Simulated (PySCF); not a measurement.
Ranking problems on computed properties.

Each SMILES stands for a single optimised conformer of the isolated species, non-relativistic unless stated; the electronic structure was computed with PySCF and density fitting.

The conformers computed, where there is a choice (atom-mapped SMILES and torsion angles):
- `[CH3:1][CH2:2][P@@H:3](=[O:4])[c:5]1[cH:6][cH:7][cH:8][s:9]1`: C1–C2–P3–O4 59°, C2–P3–C5–C6 -127°
- `[CH3:1][C+:2]([CH3:3])/[CH:4]=[CH:5]\[C:6]1([F:7])[CH2:8][CH2:9][CH2:10]1`: C1–C2–C4–C5 162°, C4–C5–C6–F7 -12°
- `[CH2:1]=[C:2]([CH3:3])/[C:4](=[CH:5]/[F:6])[O:7][CH3:8]`: C1–C2–C4–C5 180°, C2–C4–O7–C8 180°
- `[CH3:1][C@H:2]1[CH2:3][C@@H:4]([CH2:5][C:6]#[N:7])[CH2:8]1`: C3–C4–C5–C6 174°
- `[NH2:1][CH2:2][C@@H:3]([NH2:4])[C:5]([F:6])([F:7])[F:8]`: N1–C2–C3–N4 56°, C2–C3–C5–F6 57°, H–N1–C2–C3 -173°, H–N1–C2–C3 68°, H–N4–C3–C2 -54°, H–N4–C3–C2 64°
- `[CH3:1][S:2][CH2:3][Si:4]([F:5])([F:6])[F:7]`: C1–S2–C3–Si4 76°, S2–C3–Si4–F5 -156°
- `[F:1][C:2]([F:3])([F:4])[S:5][CH2:6][SiH3:7]`: F1–C2–S5–C6 -43°, C2–S5–C6–Si7 -58°

The conformers of `C#CP1(=S)CCOCC1`, `C[C@@]12CCC[C@]1(F)O2` and `O=C1CC[C@@H](CF)C1` aren't listed.

Question: Rank by HOMO–LUMO gap, lowest first (PBE0/pcSseg-1 at GFN2-xTB geometries).
A. `C[C@H]1C[C@@H](CC#N)C1`
B. `C[C+](C)/C=C\C1(CCC1)F`
C. `NC[C@@H](N)C(F)(F)F`
D. `C#CP1(=S)CCOCC1`
E. `F/C=C(/C(C)=C)OC`
F. `C[C@@]12CCC[C@]1(F)O2`
G. `CC[P@@H](=O)c1cccs1`

Answer: B (4.37 eV), E (5.88 eV), D (5.99 eV), G (6.18 eV), C (8.21 eV), F (8.95 eV), A (9.40 eV).

Question: Rank by dipole moment, highest first (PBE0/pcSseg-1 at GFN2-xTB geometries).
A. `NC[C@@H](N)C(F)(F)F`
B. `Fc1cnccn1`
C. `C=C(C)/C(=C/F)OC`
D. `C[C@H]1C[C@@H](CC#N)C1`

Answer: D (4.23 D), A (3.58 D), B (1.53 D), C (0.40 D).

By how much do the two ends of that ranking differ?

By 3.83 D, between `C[C@H]1C[C@@H](CC#N)C1` and `C=C(C)/C(=C/F)OC`.

Question: Rank by lowest triplet excitation (Tamm–Dancoff), highest first (TDA B3LYP/def2-SVPD at GFN2-xTB geometries).
A. `C1CO[SiH2]C1`
B. `O=C1CC[C@@H](CF)C1`
C. `FC(F)(F)SC[SiH3]`
D. `CSC[Si](F)(F)F`

Answer: A (6.48 eV), C (4.84 eV), D (4.62 eV), B (3.71 eV).

Question: Rank by smallest rotational constant, lowest first (GFN2-xTB).
A. `s1cccc1[P@H](=O)CC`
B. `Fc1cnccn1`
C. `NC[C@@H](N)C(F)(F)F`
D. `C1CO[SiH2]C1`
E. `C=C(C)/C(=C/F)OC`
F. `C[C@H]1C[C@@H](CC#N)C1`

Answer: A (0.616 GHz), F (0.969 GHz), E (1.055 GHz), C (1.238 GHz), B (1.908 GHz), D (2.892 GHz).

By how much do the two ends of that ranking differ?

By 2.276 GHz, between `C1CO[SiH2]C1` and `CC[P@@H](=O)c1cccs1`.

Question: Rank by lowest singlet excitation, lowest first (TDDFT B3LYP/def2-SVPD at GFN2-xTB geometries).
A. `O=C1CC[C@@H](CF)C1`
B. `C1CO[SiH2]C1`
C. `FC(F)(F)SC[SiH3]`
D. `CSC[Si](F)(F)F`

Answer: A (4.22 eV), D (5.12 eV), C (5.31 eV), B (6.70 eV).

Question: Rank by static isotropic polarisability, highest first (B3LYP/def2-SVPD at GFN2-xTB geometries).
A. `O=C1CC[C@@H](CF)C1`
B. `C1CO[SiH2]C1`
C. `CSC[Si](F)(F)F`
D. `FC(F)(F)SC[SiH3]`

Answer: D (75.2 au), A (71.1 au), C (68.1 au), B (62.5 au).

By how much do the two ends of that ranking differ?

By 12.7 au, between `FC(F)(F)SC[SiH3]` and `C1CO[SiH2]C1`.

Wall-clock times: PBE0/pcSseg-1 NMR shielding (8 runs, 10 to 24 atoms), 12 s to 2 min each; TDDFT B3LYP/def2-SVPD (4 runs, 12 to 17 atoms), 18 s to 1.7 min each. They ran on one thread of various Arm Neoverse and Intel Xeon processors (where recorded). This isn't a like-for-like benchmark. Some hosts were shared with other jobs.
